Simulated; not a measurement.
Reactions of `CNBO`.

Computed with an electronic-structure code on PBE0-D4/def2-TZVP structures; ΔE is electronic, products minus reactants. CCSD(T)/CBS adds triple-zeta CCSD(T) − MP2 to the extrapolated MP2 energy (def2 sets, frozen cores). This one scheme is used for every species. DFT in def2-TZVPP. For Br, Se outer-core shells are correlated without core-valence functions, which leaves a few kJ/mol of doubt a bond. Scalar relativity is left out up to krypton. One conformer a species, not always the lowest.

| reaction | r2SCAN-D4 (kcal/mol) | CCSD/CBS(def2) (kcal/mol) | B2PLYP (kcal/mol) | PBE-D4 (kcal/mol) | CCSD(T)/CBS(def2) (kcal/mol) |
| --- | --- | --- | --- | --- | --- |
| `CNBO` + `C=CS` → `C=CSBO` + CH₃NH₂ | 13.0 | 13.4 | 13.6 | 12.0 | 12.7 |
| `CNBO` + `CCO` → `CCOBO` + CH₃NH₂ | -4.3 | -4.6 | -4.7 | -3.4 | -4.5 |
| `CNBO` + `CC(=N)S` → `CC(=N)SBO` + CH₃NH₂ | 13.2 | 14.1 | 14.4 | 12.4 | 13.3 |
| `CNBO` + `[SiH3]S` → `OBS[SiH3]` + CH₃NH₂ | 12.5 | 13.8 | 13.9 | 11.3 | 12.9 |
| `CNBO` + HCl → `CNBCl` + H₂O | 5.3 | 4.9 | 5.8 | 4.5 | 4.4 |
| `CNBO` + `C[SiH](O)O[SiH](O)O` → `C[SiH](O)O[Si](C)(O)O` + `NBO` | -19.6 | -19.1 | -18.2 | -18.7 | -19.1 |
| `CNBO` + H₂S → `CNBS` + H₂O | 11.2 | 11.2 | 12.4 | 9.7 | 10.4 |
| `CNBO` + `B1C[Se]1` → `CB1C[Se]1` + `NBO` | -22.3 | -21.3 | -21.2 | -21.5 | -21.3 |
| `CNBO` + `[SiH3]N[SiH3]` → `OBN([SiH3])[SiH3]` + CH₃NH₂ | 3.0 | 2.6 | 3.7 | 3.2 | 2.2 |
| `CNBO` + HBr → `CNBBr` + H₂O | 7.3 | 5.9 | 7.7 | 6.4 | 5.4 |

Largest T1 diagnostic: 0.015, for `B1C[Se]1`.

Wall times of runs on species here (2 to 18 atoms): PBE-D4/def2-TZVPP single point (24 runs), 0.2 to 3.9 s each on 2 to 4 threads, plus one NVIDIA H100 GPU for 2 of the runs; PBE0-D4/def2-TZVP vibrational analysis (18 runs), 0.8 s to 3.3 min each on 2 to 4 threads. They ran on various AMD EPYC, Arm Neoverse and Intel Xeon processors (where recorded). Some hosts and some GPUs were shared, and the program was a development build.
